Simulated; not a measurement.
Task: Charge is removed step by step from the 3d down level of Bk56+, starting from [Ar] 3d(up 5, down 5) 4s2 4p6 4d5. Code: a radial shooting solver on a logarithmic mesh with Libxc functionals. Model: scalar-relativistic Kohn-Sham, LDA (Slater exchange, Perdew-Wang correlation), spin-polarised, spherical densities, finite nucleus; open shells are filled with parallel spins first (spin-orbit coupling, left out, can overturn this in heavy ions); Fermi nuclear charge, rms radius 5.82 fm (estimated from 0.836 A^(1/3) + 0.57 fm). At the starting occupation the eigenvalue is -7139.4 eV. Estimate the energy to remove one whole electron from this level, the eigenvalue at the end, and how far E(n) bends from a straight line.

Result: Delta-SCF 7213.5 eV; final eigenvalue -7307.3 eV; the deviation from the straight line is -20.967 eV at 0.5 electron removed, the largest on the grid computed. Slater's transition state (half an electron removed) gives 7223.2 eV. Integrating minus the eigenvalue over the occupation (Janak's theorem) gives 7223.2 eV. In this scalar-relativistic scheme the density is built from large components alone, so the theorem holds only approximately. The mean slope of the eigenvalue, de/dn, is 168 eV per electron.

Cost: 11 timed runs behind this took 0.29 to 0.32 s of wall time each (median 0.3 s), on one thread (processor not recorded).
